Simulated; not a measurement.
Rf3+, configuration [Rn] 5f14 7s1 (the NIST ground configuration). Method: Dirac Kohn-Sham, PBE, spin-unpolarised, spherical densities, finite nucleus; Fermi nuclear charge, rms radius 5.95 fm (estimated from 0.836 A^(1/3) + 0.57 fm); computed with a radial shooting solver on a logarithmic mesh with Libxc functionals.

X-ray form factor f0, the Fourier transform of the density (f0(0) = 101):

sin(theta)/lambda (1/angstrom),f0 (electrons)
0.05,100.073
0.1,97.491
0.15,93.725
0.2,89.282
0.25,84.558
0.3,79.822
0.4,70.953
0.5,63.372
0.6,57.130
0.8,47.736
1,41.009
1.25,34.723
1.5,29.717
2,21.915

Time and hardware: the calculation behind this needed 0.26 s on one thread (processor not recorded).
